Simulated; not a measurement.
Input (RI-MP2/cc-pVTZ):
A basis named .json is the Basis Set Exchange file of that set.

Input:
```yaml
crystal:
  periodic: [false, false, false]
  atoms:
    - {symbol: C, position_ang: [1.59951538, 0.15149275, -0.15366794]}
    - {symbol: C, position_ang: [0.25502399, 0.08284761, 0.01213456]}
    - {symbol: C, position_ang: [-0.90220123, 0.56822586, 0.49468196]}
    - {symbol: C, position_ang: [-0.99828104, -0.69723888, -0.28027633]}
    - {symbol: H, position_ang: [2.13384734, -0.60624271, -0.70954776]}
    - {symbol: H, position_ang: [2.16889767, 0.96951352, 0.26855711]}
    - {symbol: H, position_ang: [-1.43781327, 1.31903454, 1.04643692]}
    - {symbol: H, position_ang: [-1.17571018, -1.63546410, 0.24500137]}
    - {symbol: H, position_ang: [-1.41356413, -0.67880528, -1.28768116]}
basis:
  gaussian:
    orbitals: cc-pVTZ
    fitting: {mean_field: def2-universal-jkfit, correlation: cc-pVTZ-RIFIT.json}
magnetization: {spin_polarized: true, initial_magnetization: 1}
correlation: {method: mp2, electrons: outside_noble_gas}
```

Output:

```
Functional definition: HF
integrals: 0.14 GiB planned
390 factors; integrals over basis functions are off by at most 9.1e-1 eV
474 factors; integrals over basis functions are off by at most 6.6e-1 eV
mean field: 0.46 GiB planned
mean field evaluation 1: about -4196.0332 eV, gradient 2.1e1 eV
mean field evaluation 2: about -4198.5016 eV, gradient 8.1e0 eV
mean field evaluation 4: about -4199.0782 eV, gradient 1.7e0 eV
mean field evaluation 8: about -4199.1817 eV, gradient 2.0e-3 eV
mean field -4199.18167640 eV, -154.3170803002 hartree, gradient 1.8e-6 eV, S^2 0.943078; 0 other end points of the search recorded, 0 dependent functions left out
4 core orbitals not correlated
reference -4199.18167640 eV, -154.3170803002 hartree; 11, 10 occupied and 175, 176 virtual orbitals, 474 factors
second order -16.52343851 eV of doubles, -0.00000000 eV of singles
Total energy: -4215.70511491 eV, -154.9243054656 hartree
```

It need not be the lowest isomer of its formula.

The determinant is spin-contaminated: <S^2> is 0.94 against 0.75 for a pure state.
